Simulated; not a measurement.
Coulomb parameter of the 6d shell of the rutherfordium ion Rf2+ in the model configuration [Rn] 5f14 6d1 7s1, as a second difference U = [E(n + 1) + E(n - 1) - 2 E(n)] / (1)^2 with all orbitals relaxed. "Bare": the charge of the atom changes with n. "Screened": the 7s shell takes up the change at fixed total charge, which measures U(6d,6d) + U(7s,7s) - 2 U(6d,7s). Method: scalar-relativistic Kohn-Sham, PBE, spin-unpolarised, spherical densities, finite nucleus; Fermi nuclear charge, rms radius 5.95 fm (estimated from 0.836 A^(1/3) + 0.57 fm); computed with a radial shooting solver on a logarithmic mesh with Libxc functionals.

case             configuration  E - E(n) (eV)
start        [Rn] 5f14 6d1 7s1          0.000
bare +1      [Rn] 5f14 6d2 7s1        -12.731
bare -1          [Rn] 5f14 7s1         21.878
screened +1      [Rn] 5f14 6d2          2.518
screened -1      [Rn] 5f14 7s2         -2.216

U(bare) = 9.147 eV, U(screened by 7s) = 0.302 eV, against the Slater integral F0(6d,6d) = 10.796 eV with frozen orbitals.

Timing: 5 timed runs behind this took 0.24 to 0.26 s of wall time each (median 0.24 s), on one thread (processor not recorded).
